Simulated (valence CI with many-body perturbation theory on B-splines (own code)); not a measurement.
Level structure of Bh IV

Computed by valence CI with perturbative core correlation (CI+MBPT): four valence electrons over a frozen Dirac-Fock core [Rn] 5f14, radial functions for each j: 7 s, 7 p, 8 d, 6 f, 4 g, 1 h, with the one-electron correlation potential Σ1 (screened to all orders), the two-electron term Σ2, the three-electron term Σ3, Breit, model QED; selected single and double excitations, second order for the rest (own B-spline code, finite nucleus).

No measured levels were compared; by estimate terms of the open shell hold to 2 to 4 % of their energy, and close levels can change places; different configurations can be misplaced against each other by 1,000 to 8,000 cm⁻¹. Among the levels kept, up to 340 cm⁻¹ of a level comes from second order outside the variational space, and about a tenth of that is noise between levels of different J, which matters for small intervals.

Levels 91 to 135 of 209, with energies above the lowest level, (6d3/2^4) J=0. "Leading %" is the weight of the configuration and term that name the level; weights of strongly mixed levels are sums over their largest components and can fall short. In the jj column 3d3/2^4 stands for four electrons in 3d with j = 3/2.

```
No.  Configuration  Term  J  E (cm⁻¹)  Leading %                   Leading jj  Second component
 91        6d²7s7p   ⁵F°  1     87455         29      6d3/2^2 7s 7p1/2 (53 %)  15 % 6d²7s7p ³D°
 92          6d³7p   ⁵D°  3     89723         14   6d3/2^2 6d5/2 7p1/2 (63 %)    11 % 6d³7p ³G°
 93        6d²7s7p   ⁵F°  2     90281         10      6d3/2^2 7s 7p1/2 (56 %)  10 % 6d²7s7p ³P°
 94        6d²7s7p   ⁵F°  1     92209         14   6d3/2^2 6d5/2 7p1/2 (50 %)    12 % 6d³7p ⁵P°
 95          6d³7p   ³F°  4     92361         24   6d3/2^2 6d5/2 7p1/2 (62 %)    10 % 6d³7p ⁵D°
 96        6d²7s7p   ⁵D°  0     93761         56      6d3/2^2 7s 7p1/2 (64 %)  17 % 6d²7s7p ³P°
 97          6d³7s    ¹D  2     94456         42            6d5/2^3 7s (33 %)       28 % 6d⁴ ¹D
 98        6d²7s7p   ⁵F°  3     94976         21  6d3/2 6d5/2 7s 7p1/2 (64 %)  16 % 6d²7s7p ⁵G°
 99        6d²7s7p   ⁵F°  2     96995         12  6d3/2 6d5/2 7s 7p1/2 (34 %)     9 % 6d³7p ⁵P°
100        6d²7s7p   ⁵D°  1     98822         49      6d3/2^2 7s 7p1/2 (46 %)  14 % 6d²7s7p ³P°
101        6d²7s7p   ⁵G°  4     99318         30  6d3/2 6d5/2 7s 7p1/2 (43 %)    10 % 6d³7p ⁵G°
102          6d³7p   ⁵D°  2     99495         15   6d3/2 6d5/2^2 7p1/2 (32 %)  12 % 6d²7s7p ⁵G°
103          6d³7p   ⁵F°  3    100048         16   6d3/2 6d5/2^2 7p1/2 (69 %)    16 % 6d³7p ³G°
104          6d³7p   ³H°  4    100738         37   6d3/2 6d5/2^2 7p1/2 (60 %)  14 % 6d²7s7p ⁵G°
105          6d³7p   ⁵D°  1    101422         34   6d3/2 6d5/2^2 7p1/2 (52 %)  15 % 6d²7s7p ⁵D°
106          6d³7p   ⁵D°  0    101461         46   6d3/2 6d5/2^2 7p1/2 (55 %)  18 % 6d²7s7p ⁵D°
107        6d²7s7p   ⁵D°  2    102665         18  6d3/2 6d5/2 7s 7p1/2 (46 %)   6 % 6d²7s7p ⁵P°
108          6d³7p   ⁵D°  3    102700         11   6d3/2^2 6d5/2 7p1/2 (45 %)    10 % 6d³7p ³G°
109          6d³7p   ³I°  5    103965         36   6d3/2 6d5/2^2 7p1/2 (81 %)    17 % 6d³7p ⁵G°
110        6d²7s7p   ³G°  3    104039         17  6d3/2 6d5/2 7s 7p1/2 (48 %)  12 % 6d²7s7p ⁵G°
111          6d³7p   ³P°  0    104135         49         6d3/2^3 7p3/2 (77 %)    38 % 6d³7p ⁵D°
112          6d³7p   ³H°  4    105156          9   6d3/2 6d5/2^2 7p1/2 (51 %)     9 % 6d³7p ¹G°
113        6d²7s7p   ⁵P°  1    105189         21         6d3/2^3 7p3/2 (32 %)    19 % 6d³7p ⁵F°
114          6d³7p   ⁵P°  2    105455         18   6d3/2 6d5/2^2 7p1/2 (45 %)    13 % 6d³7p ⁵D°
115        6d²7s7p   ⁵D°  4    106168         19   6d3/2 6d5/2^2 7p1/2 (33 %)    10 % 6d³7p ⁵D°
116        6d²7s7p   ⁵P°  1    106619         13         6d3/2^3 7p3/2 (33 %)    12 % 6d³7p ⁵P°
117        6d²7s7p   ³G°  3    106691         12  6d3/2 6d5/2 7s 7p1/2 (36 %)    11 % 6d³7p ³F°
118        6d²7s7p   ⁵G°  5    106969         22  6d3/2 6d5/2 7s 7p1/2 (48 %)  18 % 6d²7s7p ⁵F°
119          6d³7p   ⁵F°  2    107288         21         6d3/2^3 7p3/2 (60 %)    14 % 6d³7p ³D°
120          6d³7p   ⁵P°  1    107698         23   6d3/2 6d5/2^2 7p1/2 (59 %)    11 % 6d³7p ⁵D°
121            6d⁴    ¹S  0    108229         48               6d5/2^4 (36 %)    32 % 6d²7s² ¹S
122          6d³7p   ¹F°  3    109090         12         6d3/2^3 7p3/2 (34 %)    12 % 6d³7p ³G°
123        6d7s²7p   ³F°  2    110751         12   6d3/2 6d5/2^2 7p1/2 (36 %)    10 % 6d³7p ³F°
124          6d³7p   ³I°  6    110751         43   6d3/2 6d5/2^2 7p1/2 (94 %)    32 % 6d³7p ³H°
125        6d²7s7p   ⁵D°  4    111393         13  6d3/2 6d5/2 7s 7p1/2 (48 %)    12 % 6d³7p ⁵G°
126          6d³7p   ³D°  3    111481         25   6d3/2 6d5/2^2 7p1/2 (39 %)  11 % 6d²7s7p ³D°
127        6d²7s7p   ⁵S°  2    111498         19  6d3/2 6d5/2 7s 7p1/2 (47 %)   9 % 6d²7s7p ³P°
128          6d³7p   ³P°  2    111999         21   6d3/2 6d5/2^2 7p1/2 (23 %)  20 % 6d²7s7p ⁵D°
129        6d7s²7p   ³D°  1    112389         21      6d3/2 7s^2 7p1/2 (31 %)    12 % 6d³7p ³P°
130          6d³7p   ³G°  5    112680         31   6d3/2 6d5/2^2 7p1/2 (67 %)    22 % 6d³7p ³H°
131        6d²7s7p   ³F°  2    115424         11  6d3/2 6d5/2 7s 7p1/2 (28 %)    10 % 6d³7p ³F°
132          6d³7p   ⁵F°  1    115569         14   6d3/2^2 6d5/2 7p3/2 (38 %)  13 % 6d²7s7p ³P°
133          6d³7p   ³F°  3    115872         20   6d3/2 6d5/2^2 7p1/2 (35 %)  12 % 6d²7s7p ⁵D°
134          6d³7p   ⁵D°  4    117058         15   6d3/2^2 6d5/2 7p3/2 (28 %)  10 % 6d²7s7p ³G°
135        6d²7s7p   ⁵F°  2    117322         29      6d3/2^2 7s 7p3/2 (58 %)  12 % 6d²7s7p ⁵D°
```

Where two levels of one J and parity lie close, their mixing, g and order are uncertain.

The calculation behind this took 5.8 min of wall time on one thread of Intel Xeon Platinum 8488C (Sapphire Rapids). The host was shared with other jobs, which can slow a run.
